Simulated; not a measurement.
Results of a calculation; reference values are marked as such.
Task: The mean radii <r> (bohr) of the occupied orbitals of an atom or ion are listed with their occupations. Code: a radial shooting solver on a logarithmic mesh with Libxc functionals. Model: Dirac Kohn-Sham, PBE, spin-unpolarised, spherical densities, point nucleus.

| orbital | occ. | <r> |
|---|---|---|
| 1s1/2 | 2 | 0.01528 |
| 2s1/2 | 2 | 0.06350 |
| 2p1/2 | 2 | 0.05191 |
| 2p3/2 | 4 | 0.06118 |
| 3s1/2 | 2 | 0.1632 |
| 3p1/2 | 2 | 0.1538 |
| 3p3/2 | 4 | 0.1697 |
| 3d3/2 | 4 | 0.1468 |
| 3d5/2 | 6 | 0.1516 |
| 4p1/2 | 2 | 0.3242 |
| 4p3/2 | 4 | 0.3477 |
| 4d3/2 | 0.8 | 0.3343 |
| 4d5/2 | 1.2 | 0.3408 |
| 5d3/2 | 0.8 | 0.5909 |
| 5d5/2 | 1.2 | 0.5992 |

Name the element and its charge. Open shells, if any, are shared by 2j + 1.

Result: Z = 85, astatine, charge +47: At47+ in [Ar] 3d10 4p6 4d2 5d2. The 1s radius gives Z: for a bare nucleus <r> = (2 gamma + 1)/(2Z) with gamma = sqrt(1 - (Z/c)^2), 0.01511 bohr for Z = 85, and screening makes it slightly larger (0.01528 here). The occupations add up to 38, and the charge is Z minus that.

Cost: the calculation behind this took 0.16 s of wall time on one thread (processor not recorded).
